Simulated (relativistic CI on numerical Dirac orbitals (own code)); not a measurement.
Inner-shell lines of Th77+

Method of calculation: Dirac-Coulomb-Breit CI, separate exchange-only KLI orbitals for each configuration, model QED (radiative potential, 1s self-energy scaled to tabulated hydrogen-like ionisation energies), unscaled Slater integrals (own radial code, finite nucleus).

Configurations in the expansion (outside the closed core 2s2 2p6): 1s²3s²3p, 1s3s²3p², 1s3s²3p4p, 1s3s3p³, 1s3s3p²4p, 1s²3s3p². Levels of other configurations are missing.

The table holds the strongest lines. The upper levels have an inner-shell vacancy. Auger decay, open to those above the ionisation limit, is not computed, and radiative decays to configurations outside the model are missing too. Absolute energies can be off by a few tenths of a per cent, so close lines can change order. LS names give the leading component, which can be well under half, for lower levels too. Brackets number the levels in order of energy.

```tsv
E (eV)	Upper	Lower	A (s⁻¹)	gA (s⁻¹)
106036.4	1s3s3p³ ⁴P°5/2 [16]	1s²3s3p² ²D5/2 [5]	3.53e+15	2.12e+16
106052.8	1s3s²3p² ⁴P1/2 [11]	1s²3s²3p ²P°1/2 [1]	8.10e+15	1.62e+16
106063.1	1s3s3p³ ⁴P°5/2 [16]	1s²3s3p² ⁴P3/2 [4]	4.16e+15	2.50e+16
106066.3	1s3s²3p² ⁴P3/2 [12]	1s²3s²3p ²P°3/2 [3]	4.34e+15	1.74e+16
106070.4	1s3s²3p² ²D5/2 [13]	1s²3s²3p ²P°3/2 [3]	5.37e+15	3.22e+16
106072.1	1s3s3p³ ²P°3/2 [17]	1s²3s3p² ²D5/2 [5]	4.63e+15	1.85e+16
106074.8	1s3s²3p² ²P1/2 [14]	1s²3s²3p ²P°3/2 [3]	5.43e+15	1.09e+16
106084.1	1s3s3p³ ²P°3/2 [19]	1s²3s3p² ²P1/2 [6]	2.62e+15	1.05e+16
107002.7	1s3s3p³ ²P°3/2 [17]	1s²3s3p² ⁴P1/2 [2]	1.03e+16	4.12e+16
107008.0	1s3s3p³ ⁴D°7/2 [24]	1s²3s3p² ²D5/2 [5]	3.01e+15	2.41e+16
107016.5	1s3s3p³ ⁶S°5/2 [23]	1s²3s3p² ⁴P3/2 [4]	2.35e+15	1.41e+16
107022.8	1s3s²3p² ²P1/2 [14]	1s²3s²3p ²P°1/2 [1]	1.12e+16	2.25e+16
107032.8	1s3s3p³ ²P°1/2 [18]	1s²3s3p² ⁴P1/2 [2]	1.08e+16	2.17e+16
107036.4	1s3s3p³ ²S°1/2 [29]	1s²3s3p² ²P1/2 [6]	9.22e+15	1.84e+16
107048.7	1s3s²3p² ²D3/2 [15]	1s²3s²3p ²P°1/2 [1]	9.07e+15	3.63e+16
107049.7	1s3s3p³ ⁴S°3/2 [25]	1s²3s3p² ⁴P3/2 [4]	1.42e+16	5.68e+16
107051.9	1s3s²3p² ⁴P5/2 [20]	1s²3s²3p ²P°3/2 [3]	2.88e+15	1.73e+16
107054.0	1s3s3p³ ²D°5/2 [26]	1s²3s3p² ²D5/2 [5]	1.22e+16	7.33e+16
107062.8	1s3s3p³ ⁴P°3/2 [28]	1s²3s3p² ²D5/2 [5]	6.07e+15	2.43e+16
107071.2	1s3s3p³ ²D°3/2 [32]	1s²3s3p² ²P1/2 [6]	4.70e+15	1.88e+16
107072.3	1s3s²3p² ²P3/2 [21]	1s²3s²3p ²P°3/2 [3]	1.67e+16	6.68e+16
107082.2	1s3s3p³ ⁴P°1/2 [27]	1s²3s3p² ⁴P3/2 [4]	7.23e+15	1.45e+16
107088.3	1s3s²3p² ²S1/2 [22]	1s²3s²3p ²P°3/2 [3]	8.40e+15	1.68e+16
111156.7	1s3s3p²4p ⁴D°7/2 [58]	1s²3s3p² ²D5/2 [5]	1.96e+15	1.57e+16
111220.3	1s3s²3p4p ²D5/2 [52]	1s²3s²3p ²P°3/2 [3]	1.97e+15	1.18e+16
111535.6	1s3s3p²4p ⁴P°3/2 [49]	1s²3s3p² ⁴P1/2 [2]	2.82e+15	1.13e+16
111560.6	1s3s3p²4p ⁴P°5/2 [83]	1s²3s3p² ²D5/2 [5]	2.28e+15	1.37e+16
111565.5	1s3s3p²4p ⁴D°7/2 [84]	1s²3s3p² ²D5/2 [5]	1.82e+15	1.46e+16
111570.4	1s3s3p²4p ²P°3/2 [86]	1s²3s3p² ²D5/2 [5]	3.14e+15	1.26e+16
111575.8	1s3s3p²4p ⁴D°5/2 [80]	1s²3s3p² ⁴P3/2 [4]	2.19e+15	1.32e+16
111576.8	1s3s3p²4p ²D°3/2 [93]	1s²3s3p² ²P1/2 [6]	2.52e+15	1.01e+16
111597.1	1s3s²3p4p ²D3/2 [47]	1s²3s²3p ²P°1/2 [1]	2.52e+15	1.01e+16
111620.0	1s3s²3p4p ²D5/2 [74]	1s²3s²3p ²P°3/2 [3]	2.99e+15	1.80e+16
111637.2	1s3s²3p4p ²P3/2 [76]	1s²3s²3p ²P°3/2 [3]	2.71e+15	1.08e+16
111639.1	1s3s3p²4p ²F°7/2 [97]	1s²3s3p² ²D5/2 [5]	1.42e+15	1.13e+16
```

The run behind this took 0.25 s of wall time on one thread (processor not recorded).
